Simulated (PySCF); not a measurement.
Compound: Ge2H7N.
Atom-mapped SMILES: `[GeH3:1][NH:2][GeH3:3]` (hydrogens: H4, H5, H6 on Ge1; H7 on N2; H8, H9, H10 on Ge3)

The closed-shell ground state was solved at several levels (PySCF, density fitting, gas phase). Geometry: PBE0-D3(BJ)/def2-SVP; no solvent, vibrations or thermal averaging. The calculation is non-relativistic and has no spin–orbit coupling, an omission that weighs most on germanium.

| level | basis functions | total energy (Eh) | HOMO (eV) | LUMO (eV) | gap (eV) | dipole (D) |
| --- | --- | --- | --- | --- | --- | --- |
| B3LYP/pcJ-1 (pcSseg-1 on Ge) | 179 | -4212.6437 | -6.78 | 0.06 | 6.84 | 0.67 |
| wB97X-D/pcSseg-2 | 260 | -4213.1953 | -8.93 | 1.55 | 10.48 | 0.64 |
| B3LYP/def2-SVPD | 152 | -4212.5011 | -6.84 | -0.36 | 6.48 | 0.60 |

**Question.** Estimate the row for PBE0/pcSseg-1, a basis of 134 functions; the other rows only guide the guess.

**Answer.** Total energy -4211.9231 Eh, HOMO -7.03 eV, LUMO 0.25 eV, gap 7.28 eV, dipole 0.62 D.

**Question.** Over all these levels, which gives the widest orbital gap and which the narrowest?

**Answer.** wB97X-D/pcSseg-2 (range-separated hybrid) has the widest, 10.48 eV, and B3LYP/def2-SVPD (global hybrid, 20 % exact exchange) the narrowest, 6.48 eV. Functional and basis both differ between the two, so the spread mixes both effects.

**Question.** How far do the dipole and the HOMO energy spread over the levels?

**Answer.** The dipole runs from 0.60 to 0.67 D (mean 0.63 D) and the HOMO from -8.93 to -6.78 eV.

The pairwise dispersion term of wB97X-D wasn't added to the energies; at a given geometry it leaves orbitals and properties as they are.

Timing: 4 timed runs behind this (inputs of 10 atoms) took 9.3 to 38 s of wall time each, on one thread (processor not recorded). For example: PBE0/pcSseg-1 NMR shielding, 9.3 s; TDDFT B3LYP/def2-SVPD, 23 s; wB97X-D/pcSseg-2 NMR shielding, 38 s. Each time covers all that its run computed.
